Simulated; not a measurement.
Charge is removed step by step from the 6s down level of Pu2+, starting from [Xe] 4f14 5d10 5f6 6s(up 1, down 1) 6p6. All-electron calculation, scalar-relativistic Kohn-Sham, PBEsol, spin-polarised, spherical densities, point nucleus; open shells are filled with parallel spins first (spin-orbit coupling, left out, can overturn this in heavy ions). Program: a radial shooting solver on a logarithmic mesh with Libxc functionals.

removed (e),E - E(0) (eV),eigenvalue (eV),E minus straight line (eV)
0,0.000,-60.405,0.000
0.1,6.093,-61.588,-0.548
0.2,12.305,-62.782,-0.976
0.3,18.638,-63.988,-1.285
0.4,25.091,-65.205,-1.473
0.5,31.666,-66.432,-1.538
0.6,38.365,-67.668,-1.480
0.7,45.188,-68.914,-1.299
0.8,52.136,-70.167,-0.992
0.9,59.209,-71.429,-0.559
1,66.409,-72.698,0.000

Removing the whole electron costs 66.409 eV by Delta-SCF, against 60.405 eV from minus the eigenvalue at the starting occupation. Slater's transition state (half an electron removed) gives 66.432 eV. Integrating minus the eigenvalue over the occupation (Janak's theorem) gives 66.472 eV. In this scalar-relativistic scheme the density is built from large components alone, so the theorem holds only approximately. The mean slope of the eigenvalue, de/dn, is 12.3 eV per electron.

Timing: 11 timed runs behind this needed 0.39 to 0.4 s of wall time each (median 0.4 s), on one thread (processor not recorded).
